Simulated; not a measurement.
Reactions of BH5N2, SMILES `NBN`.

Computed with an electronic-structure code on PBE0-D4/def2-TZVP structures; ΔE is electronic, products minus reactants. CCSD(T)/CBS adds triple-zeta CCSD(T) − MP2 to the extrapolated MP2 energy (def2 sets, frozen cores). This one scheme is used for every species, atoms too. Functionals use def2-TZVPP. B3LYP here is the variant with VWN-RPA as its local correlation; programs differ in this. No spin–orbit coupling; open shells (•) take unrestricted orbitals. Spin–orbit coupling would lower the free atoms: a little for Cl. One conformer a species, not always the lowest.

```csv
reaction,CCSD(T)/CBS(def2) (kJ/mol)
`NBN` + CH₄ → `CBN` + NH₃,91
`NBN` + `F[C](F)F`• → `N[B]N`• + `FC(F)F`,?
`NBN` + `C#C` → `C#CBN` + NH₃,37
`NBN` + `[CH3][AlH][OH]` → `[CH3][AlH][O]BN` + NH₃,-28
`NBN` + Cl• → `N[B]N`• + HCl,?
`NBN` + H₂S → `NBS` + NH₃,22
```

Q: Fill in the missing values. (Estimate.)

A: The calculation gave: `NBN` + `F[C](F)F`• → `N[B]N`• + `FC(F)F`: -3.2 kJ/mol; `NBN` + Cl• → `N[B]N`• + HCl: +25.1 kJ/mol.

Largest T1 diagnostic: 0.014, for `F[C](F)F`•.

Wall-clock times of runs on species here: PBE0-D4/def2-TZVP vibrational analysis (13 runs), 1.5 to 98 s each. They ran on 2 to 4 threads of various AMD EPYC and Arm Neoverse processors (where recorded). Some shared hosts; development build.
